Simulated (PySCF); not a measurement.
## Computed structure and properties of La(P5)(CH3)2

System: La(P5)(CH3)2 (singlet); start: template (Cs). Method: PySCF 2.14.0, RKS BP86, La lcecp-1-SVP with ECP46, P def2-SVP, C def2-SVP, H def2-SVP; non-relativistic Hamiltonian with scalar-relativistic core potentials where named; density fitting; no spin-orbit coupling.

Input of the relaxation:

```python
mol = gto.M(atom='''
La     0.00000    -0.00000    -0.98589
P      0.00000     1.80000     1.41411
P     -1.71190     0.55620     1.41411
P     -1.05800    -1.45620     1.41411
P      1.05800    -1.45620     1.41411
P      1.71190     0.55620     1.41411
C      1.89860    -0.00000    -2.68219
H      1.82710     0.89000    -3.30749
H      2.85420    -0.00000    -2.15789
H      1.82710    -0.89000    -3.30749
C     -1.89860    -0.00000    -2.68219
H     -1.82710    -0.89000    -3.30749
H     -2.85420    -0.00000    -2.15789
H     -1.82710     0.89000    -3.30749''',
    basis={'La': 'lcecp-1-SVP', 'P': 'def2-SVP', 'C': 'def2-SVP', 'H': 'def2-SVP'},
    ecp={'La': 'lcecp-1-SVP'},
    charge=0, spin=0)
mf = dft.RKS(mol, xc='B88,P86')
mf.grids.atom_grid = (50, 194)  # f atoms: unpruned, at least (60, 302)
mf = mf.density_fit()  # fitting sets: La AutoAux, P def2-universal-JKFIT, C def2-universal-JKFIT, H def2-universal-JKFIT
mf.conv_tol = 1e-08; mf.max_cycle = 55
mf.kernel(dm0)  # dm0: converged density of the start geometry
# quasi-Newton relaxation in Cartesian coordinates to a largest gradient under 0.00045 Eh/bohr, steps kept in the point group
```

Run from Python with OMP_NUM_THREADS=4; the lines above give its settings. Where DIIS fails, smearing, a level shift and second-order steps follow.
It took 5.5 min on 4 threads of AMD EPYC 9R45 96-Core Processor (Zen 5) (shared host), from the converged density of the start.

Course of the relaxation:

| step | energy above end (eV) | largest force component within the symmetry (eV/Å) |
| --- | --- | --- |
| 0 | 0.9535 | 3.737 |
| 1 | 0.6292 | 2.883 |
| 2 | 0.3563 | 1.604 |
| 3 | 0.2296 | 0.719 |
| 4 | 0.1681 | 0.281 |
| 5 | 0.1550 | 0.085 |
| 6 | 0.1536 | 0.047 |
| 7 | 0.1529 | 0.035 |
| 35 | 0.0026 | 0.036 |
| 36 | 0.0021 | 0.019 |
| 37 | 0.0007 | 0.044 |
| 38 | 0.0004 | 0.025 |
| 39 | 0.0001 | 0.017 |
| 40 | 0.0000 | 0.011 |
(The steps between are left out.)

Relaxed geometry (Cs):

```xyz
14

La    0.0000   -0.9250   -1.3156
P     0.0000    1.7517    0.6052
P    -1.7491    0.5735    0.9890
P    -1.0776   -1.3725    1.6205
P     1.0776   -1.3725    1.6205
P     1.7491    0.5735    0.9890
C     2.0038    0.0053   -2.4603
H     1.8171    1.0529   -2.7941
H     3.0257   -0.0342   -2.0297
H     1.9971   -0.6383   -3.3828
C    -2.0038    0.0053   -2.4603
H    -1.9971   -0.6383   -3.3828
H    -3.0257   -0.0342   -2.0297
H    -1.8171    1.0529   -2.7941
```

| contact | Å |
| --- | --- |
| La1–P4 (P5) | 3.159 |
| La1–C7 (CH3) | 2.488 |
| La1–C11 (CH3) | 2.488 |

On the finer grid (75, 302):

```json
{"HOMO": "-5.58 eV", "LUMO": "-3.54 eV", "Dipole about the centre of mass": "4.48 D", "Set of Mulliken populations of La1 outside the core potential": "s 2.31, p 6.28, d 1.61, f 0.04", "D3(BJ) dispersion energy (not in the energies)": "-1.518 eV"}
```

```tsv
atom	Mulliken (e)	Löwdin (e)	spin (e)
La1	0.76	0.04	0.00
P2	-0.06	0.07	0.00
P3	-0.02	0.09	0.00
P4	-0.10	0.04	0.00
P5	-0.10	0.04	0.00
P6	-0.02	0.09	0.00
C7	-0.45	-0.34	0.00
H8	0.09	0.06	0.00
H9	0.09	0.05	0.00
H10	0.05	0.05	0.00
C11	-0.45	-0.34	0.00
H12	0.05	0.05	0.00
H13	0.09	0.05	0.00
H14	0.09	0.06	0.00
```

The large-core potential holds the 4f shell empty.

On the grid (50, 194), as all that follows. Harmonic modes: a minimum within the noise of the softest modes; lowest 28 cm⁻¹ (negative: unstable), highest 3056 cm⁻¹, zero-point energy 1.968 eV.

Taking off one P5 (charge -1, singlet; the rest: singlet) in vacuum, both parts rigid, costs 5.86 eV; the small basis without counterpoise inflates it. Most of it is the attraction of opposite charges; other ways to part are cheaper, and one spin state was tried for the rest.

Rigid scan of P5 along the line from its metal:

(distance to the ring centre (Å), energy (eV)): (2.36, 0.306), (2.46, 0.124), (2.56, 0.029), (2.66, 0.000), (2.76, 0.022), (2.86, 0.082), (3.06, 0.275), (3.36, 0.663), (3.76, 1.218), (4.26, 1.845)

Taking off one CH3 (charge -1, singlet; the rest: singlet) in vacuum, both parts rigid, costs 9.12 eV; the small basis without counterpoise inflates it. Most of it is the attraction of opposite charges; other ways to part are cheaper, and one spin state was tried for the rest.

Rigid scan of CH3 along the line from its metal:

distance to C7 (Å), energy (eV) and a bar:
```
     2.19      0.487 #######
     2.29      0.190 ###
     2.39      0.041 #
     2.49      0.000 
     2.59      0.034 
     2.69      0.119 ##
     2.89      0.381 #####
     3.19      0.860 ############
     3.59      1.473 #####################
     4.09      2.080 ##############################
```

One start shape was tried, so this needn't be the lowest isomer.
